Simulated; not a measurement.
Values are calculated unless marked as measured or tabulated.
Mo XV, 28 electrons, occupied as [Ar] 3d10. Level of theory: scalar-relativistic Kohn-Sham, Wu-Cohen GGA, spin-unpolarised, spherical densities, finite nucleus; Fermi nuclear charge, rms radius 4.4091 fm (a radial shooting solver on a logarithmic mesh with Libxc functionals).

Normalised radial functions P(r) = r R(r), r in bohr:

r             1s
0.004107  2.0416
0.005138  2.4199
0.006428  2.8373
0.008106  3.2982
0.01014   3.7487
0.01269   4.1711
0.01587   4.5194
0.01986   4.7372
0.02484   4.7644
0.03108   4.5512
0.03889   4.0771
0.04865   3.3717
0.06086   2.5242
0.07614   1.6698
0.09526   0.9469
0.1192    0.4433
0.1491    0.1635
0.1865    0.0449
0.2334    0.0085
0.2943    0.0009
0.3682    0.0001
0.4606    0.0000
0.5763    0.0000
0.721     0.0000
0.902     0.0000
1.128     0.0000
1.412     0.0000

1s: eigenvalue -20136 eV, 0 radial nodes, <r> = 0.0352 bohr, 90 % of the charge inside 0.0630 bohr.

Run time: the calculation behind this took 0.08 s of wall time on one thread (processor not recorded).
